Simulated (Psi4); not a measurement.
Conformational energy of SMILES [SiH3]CCl. Scanned: dihedral H4–Si1–C2–Cl3; all other coordinates were relaxed at B3LYP-D3(BJ)/def2-SVP. Heavy atoms are numbered in the order of the SMILES [SiH3]CCl, hydrogens after them in the order of the atoms that carry them; the mirror image has the same energies with the sign of each dihedral reversed.

Computed with: PBE/def2-TZVP // B3LYP-D3(BJ)/def2-SVP (Psi4); PBE-D3(BJ)/def2-TZVP // B3LYP-D3(BJ)/def2-SVP (Psi4); PBE0/def2-TZVP // B3LYP-D3(BJ)/def2-SVP (Psi4); MP2/cc-pVTZ = Psi4 with DF-MP2 (frozen core)/cc-pVTZ // B3LYP-D3(BJ)/def2-SVP.

Energies relative to the lowest point of each profile, in kJ/mol; the last columns give the difference from MP2:

| φ / ° | PBE/def2-TZVP | PBE-D3(BJ)/def2-TZVP | PBE0/def2-TZVP | MP2/cc-pVTZ | PBE/def2-TZVP − MP2/cc-pVTZ | PBE-D3(BJ)/def2-TZVP − MP2/cc-pVTZ | PBE0/def2-TZVP − MP2/cc-pVTZ |
|---|---|---|---|---|---|---|---|
| 0 | 9.03 | 9.16 | 9.35 | 10.47 | -1.45 | -1.31 | -1.12 |
| 10 | 8.43 | 8.56 | 8.74 | 9.78 | -1.35 | -1.22 | -1.05 |
| 20 | 6.80 | 6.90 | 7.04 | 7.88 | -1.08 | -0.98 | -0.84 |
| 30 | 4.56 | 4.63 | 4.72 | 5.28 | -0.72 | -0.65 | -0.56 |
| 40 | 2.32 | 2.35 | 2.39 | 2.66 | -0.34 | -0.31 | -0.27 |
| 50 | 0.65 | 0.66 | 0.67 | 0.73 | -0.08 | -0.07 | -0.06 |
| 60 | 0.00 | 0.00 | 0.00 | 0.00 | 0.00 | 0.00 | 0.00 |
| 70 | 0.55 | 0.57 | 0.57 | 0.66 | -0.10 | -0.09 | -0.09 |
| 80 | 2.13 | 2.18 | 2.20 | 2.51 | -0.38 | -0.33 | -0.30 |
| 90 | 4.32 | 4.40 | 4.47 | 5.06 | -0.74 | -0.66 | -0.59 |
| 100 | 6.59 | 6.71 | 6.83 | 7.68 | -1.09 | -0.98 | -0.85 |
| 110 | 8.32 | 8.46 | 8.62 | 9.67 | -1.35 | -1.21 | -1.05 |

PBE/def2-TZVP is furthest from MP2/cc-pVTZ at 0 (-1.45 kJ/mol, below); its mean absolute difference over the points is 0.72 kJ/mol.

PBE-D3(BJ)/def2-TZVP is furthest from MP2/cc-pVTZ at 0 (-1.31 kJ/mol, below); its mean absolute difference over the points is 0.65 kJ/mol.

PBE0/def2-TZVP is furthest from MP2/cc-pVTZ at 0 (-1.12 kJ/mol, below); its mean absolute difference over the points is 0.57 kJ/mol.
